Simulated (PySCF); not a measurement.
Fill in the blanks.

Compound: C₂H₂BCl₂ (doublet state).
Atom-mapped SMILES: `[CH2:1]=[C:2][B:3]([Cl:4])[Cl:5]` (hydrogens: H6, H7 on C1)

| property | level | value |
| --- | --- | --- |
| point group | PBE0-D3(BJ)/def2-SVP | ? |
| rotational constants A, B, C | PBE0-D3(BJ)/def2-SVP | ? |
| dipole moment | PBE0-D3(BJ)/def2-SVP | 2.21 D |
| isotropic g value | unrestricted B3LYP/IGLO-III on B C Cl, pcH-1 on H, mean-field spin–orbit | 2.00605 |
| spin squared ⟨S²⟩ | unrestricted B3LYP/IGLO-III on B C Cl, pcH-1 on H | ? |
| largest isotropic hyperfine couplings (means over sets of like nuclei) | unrestricted B3LYP/IGLO-III on B C Cl, pcH-1 on H, mean-field spin–orbit | ? |

The electronic properties come from PySCF, for the isolated species, density fitting. Geometry: PBE0-D3(BJ)/def2-SVP; no solvent, vibrations or thermal averaging.

Question: Give the point group.

Answer: C2v.

Question: The rotational constants A, B, C?

Answer: 3.104, 2.529, 1.407 GHz.

Question: Give the spin squared ⟨S²⟩.

Answer: 0.756.

Question: Give the largest isotropic hyperfine couplings (means over sets of like nuclei).

Answer: 1H +150.5 (H6/H7), 13C -48.3 (C1), 13C +37.8 (C2), 11B -22.9 (B3), 35Cl +3.7 (Cl4/Cl5) MHz.

With B = h/(8π²I), that is 505.379 GHz u Å² over I, the principal moments of inertia are 162.8, 199.8 and 359.1 u Å² (most abundant isotopes). At 9.50 GHz, hν = g·μB·B₀ (B₀ the magnetic field) puts the centre of the isotropic spectrum, to first order, at 338.4 mT. The rotational constants make it an asymmetric top with κ = (2B − A − C)/(A − C) = 0.32, nearer the oblate limit (+1). ⟨S²⟩ is 0.006 above the pure-spin value S(S + 1) = 0.75.

Of two timed runs behind this (inputs of 7 atoms), the shorter needed 16 s of wall time and the longer 33 s, on one thread (processor not recorded). For example: PBE0-D3(BJ)/def2-SVP geometry optimisation, 16 s.
